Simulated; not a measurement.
Ionisation ladder of silver, from Ag32+ to Ag40+. Each ion is in the ground configuration listed by NIST, and IE = E(next ion) - E(this ion). All-electron calculation, Dirac Kohn-Sham, PBE, spin-unpolarised, spherical densities, point nucleus; open shells fill j = l - 1/2 first. Program: a radial shooting solver on a logarithmic mesh with Libxc functionals.

species,configuration,"IE, Delta-SCF (eV)",<r> HOMO (bohr),"IE, NIST (eV)",kind,error (eV)
Ag32+,[Ne] 3s2 3p3,1962.9,0.320,1979,semi-emp.,-16.1
Ag33+,[Ne] 3s2 3p2,2079.4,0.310,2077,semi-emp.,+2.4
Ag34+,[Ne] 3s2 3p1,2153.1,0.308,2131,semi-emp.,+22.1
Ag35+,[Ne] 3s2,2306.1,0.321,2302,semi-emp.,+4.1
Ag36+,[Ne] 3s1,2375.5,0.319,2372.0,semi-emp.,+3.5
Ag37+,[Ne],5560.4,0.116,5558,semi-emp.,+2.4
Ag38+,[He] 2s2 2p5,5760.8,0.115,5753,semi-emp.,+7.8
Ag39+,[He] 2s2 2p4,5963.2,0.114,5966,semi-emp.,-2.8
Ag40+,[He] 2s2 2p3,6167.4,0.113,6170,semi-emp.,-2.6

Reference values: NIST Atomic Spectra Database (exp. = measured, semi-emp. = semi-empirical, theory = theoretical value adopted there). The ionisation energy per charge of the ion left behind rises most, in proportion, at Ag37+ ([Ne]), from 64.203 to 146.33 eV. Against the entries that are not theoretical the mean signed error is +0.1 % and the largest +1.0 %. Spin polarisation and multiplet splitting are left out, so open shells lie too high by an amount that depends on their filling.

Beside tabulated values, note that spin-unpolarised runs miss the spin-polarisation part of the exchange energy of open shells.

Timing: 10 timed runs behind this took 0.03 to 2.8 s of wall time each (median 0.04 s), on one thread (processor not recorded).
